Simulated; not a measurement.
## Molecular dynamics of BClFH$_{2}$N

Input:

```yaml
crystal:
  periodic: [false, false, false]
  atoms:
    - { symbol: B, position_ang: [0.019677, -0.010823, 0.075806] }
    - { symbol: "N", position_ang: [0.01483, 0.001388, 1.468361] }
    - { symbol: H, position_ang: [-0.844091, -0.07203, 2.000744] }
    - { symbol: H, position_ang: [0.857536, 0.083222, 2.021317] }
    - { symbol: Cl, position_ang: [1.538908, 0.119077, -0.84039] }
    - { symbol: F, position_ang: [-1.11916, -0.120833, -0.605839] }
basis:
  gaussian: { orbitals: def2-SVP }
hamiltonian:
  xc: b3lyp
  dispersion: d4
md:
  timestep: 0.25
  n_steps: 300
  ensemble: nvt_langevin
  temperature: 50.0
  initial_velocities: maxwell_boltzmann
  seed: 907926
  friction: 0.001
```

Command:

```bash
$ dft run input.yaml --threads 1 --pin off --max-ram 2048MiB --backend cpu --events-out ev --progress --plain --runs-dir out
```

It starts from a relaxed structure.

Output, in part (one step line in 11, the closing report, with atoms numbered from 0):

```
md step     0: t =     0.00 fs  T =    41.7 K  F+E_penalty+E_count = -17435.56813183 eV  E_kin = 0.032315 eV  (25 SCF iters)
md step    11: t =     2.75 fs  T =    27.3 K  F+E_penalty+E_count = -17435.55767342 eV  E_kin = 0.021160 eV  (23 SCF iters)
md step    22: t =     5.50 fs  T =    13.2 K  F+E_penalty+E_count = -17435.54818390 eV  E_kin = 0.010239 eV  (23 SCF iters)
md step    33: t =     8.25 fs  T =    16.1 K  F+E_penalty+E_count = -17435.54982472 eV  E_kin = 0.012461 eV  (23 SCF iters)
md step    44: t =    11.00 fs  T =    23.0 K  F+E_penalty+E_count = -17435.55527171 eV  E_kin = 0.017818 eV  (23 SCF iters)
md step    55: t =    13.75 fs  T =    21.2 K  F+E_penalty+E_count = -17435.55356395 eV  E_kin = 0.016449 eV  (22 SCF iters)
md step    66: t =    16.50 fs  T =     9.1 K  F+E_penalty+E_count = -17435.54412428 eV  E_kin = 0.007066 eV  (22 SCF iters)
md step    77: t =    19.25 fs  T =    13.2 K  F+E_penalty+E_count = -17435.54720596 eV  E_kin = 0.010262 eV  (22 SCF iters)
md step    88: t =    22.00 fs  T =    24.5 K  F+E_penalty+E_count = -17435.55442292 eV  E_kin = 0.018974 eV  (23 SCF iters)
md step    99: t =    24.75 fs  T =    30.2 K  F+E_penalty+E_count = -17435.55868236 eV  E_kin = 0.023433 eV  (23 SCF iters)
md step   110: t =    27.50 fs  T =    28.6 K  F+E_penalty+E_count = -17435.55786256 eV  E_kin = 0.022193 eV  (23 SCF iters)
md step   121: t =    30.25 fs  T =    22.2 K  F+E_penalty+E_count = -17435.55174697 eV  E_kin = 0.017182 eV  (23 SCF iters)
md step   132: t =    33.00 fs  T =    22.4 K  F+E_penalty+E_count = -17435.55204560 eV  E_kin = 0.017366 eV  (23 SCF iters)
md step   143: t =    35.75 fs  T =    17.7 K  F+E_penalty+E_count = -17435.54865638 eV  E_kin = 0.013756 eV  (23 SCF iters)
md step   154: t =    38.50 fs  T =    20.6 K  F+E_penalty+E_count = -17435.55000726 eV  E_kin = 0.015972 eV  (23 SCF iters)
md step   165: t =    41.25 fs  T =    20.1 K  F+E_penalty+E_count = -17435.55039636 eV  E_kin = 0.015587 eV  (23 SCF iters)
md step   176: t =    44.00 fs  T =    15.4 K  F+E_penalty+E_count = -17435.54610159 eV  E_kin = 0.011937 eV  (22 SCF iters)
md step   187: t =    46.75 fs  T =    22.0 K  F+E_penalty+E_count = -17435.54992436 eV  E_kin = 0.017024 eV  (22 SCF iters)
md step   198: t =    49.50 fs  T =    26.3 K  F+E_penalty+E_count = -17435.55293680 eV  E_kin = 0.020402 eV  (22 SCF iters)
md step   209: t =    52.25 fs  T =    36.5 K  F+E_penalty+E_count = -17435.55877175 eV  E_kin = 0.028272 eV  (23 SCF iters)
md step   220: t =    55.00 fs  T =    34.7 K  F+E_penalty+E_count = -17435.55879319 eV  E_kin = 0.026944 eV  (23 SCF iters)
md step   231: t =    57.75 fs  T =    27.8 K  F+E_penalty+E_count = -17435.55328431 eV  E_kin = 0.021581 eV  (22 SCF iters)
md step   242: t =    60.50 fs  T =    27.0 K  F+E_penalty+E_count = -17435.55303877 eV  E_kin = 0.020955 eV  (23 SCF iters)
md step   253: t =    63.25 fs  T =    20.3 K  F+E_penalty+E_count = -17435.54860278 eV  E_kin = 0.015755 eV  (23 SCF iters)
md step   264: t =    66.00 fs  T =    19.3 K  F+E_penalty+E_count = -17435.54752942 eV  E_kin = 0.014982 eV  (22 SCF iters)
md step   275: t =    68.75 fs  T =    20.8 K  F+E_penalty+E_count = -17435.54744975 eV  E_kin = 0.016127 eV  (22 SCF iters)
md step   286: t =    71.50 fs  T =    16.2 K  F+E_penalty+E_count = -17435.54564866 eV  E_kin = 0.012558 eV  (19 SCF iters)
md step   297: t =    74.25 fs  T =    16.9 K  F+E_penalty+E_count = -17435.54604332 eV  E_kin = 0.013071 eV  (23 SCF iters)
md step   300: t =    75.00 fs  T =    17.0 K  F+E_penalty+E_count = -17435.54591254 eV  E_kin = 0.013163 eV  (26 SCF iters)
Total energy: -17435.54610595 eV, -640.7445011560 hartree
Atom 0 at     0.025989    -0.032550     0.047673 Å, force    -0.362613     0.303071     0.565781 eV/Å
Atom 1 at     0.000042     0.005466     1.454541 Å, force    -0.147274    -0.128877    -0.087509 eV/Å
Atom 2 at    -0.839336    -0.073708     2.027241 Å, force     0.056808     0.016327    -0.377835 eV/Å
Atom 3 at     0.837045     0.090134     2.020043 Å, force     0.048079    -0.017383    -0.196425 eV/Å
Atom 4 at     1.564675     0.117782    -0.811940 Å, force     0.165401    -0.061729    -0.141138 eV/Å
Atom 5 at    -1.100068    -0.104488    -0.670969 Å, force     0.239599    -0.111410     0.237126 eV/Å
Dipole moment:    -0.025687    -0.012300     0.602587 e Å
```

The run went to its last step. The mean temperature of the second half is 53 % below the set value. A run of 0.075 ps of so small a system gives no equilibrium averages.

The same pairs are bonded in the first frame and the last. Pairs count as bonded within 1.25 times the sum of covalent radii (0.12 Å more for H–H).

Last frame:

```xyz
6
Properties=species:S:1:pos:R:3
B 0.026 -0.033 0.048
N 0.000 0.005 1.454
H -0.839 -0.074 2.027
H 0.837 0.090 2.020
Cl 1.565 0.118 -0.812
F -1.100 -0.104 -0.671
```

Time of the run: 11 min on 1 thread of Arm Neoverse V1, with other jobs on the host, peak memory 0.12 GiB.
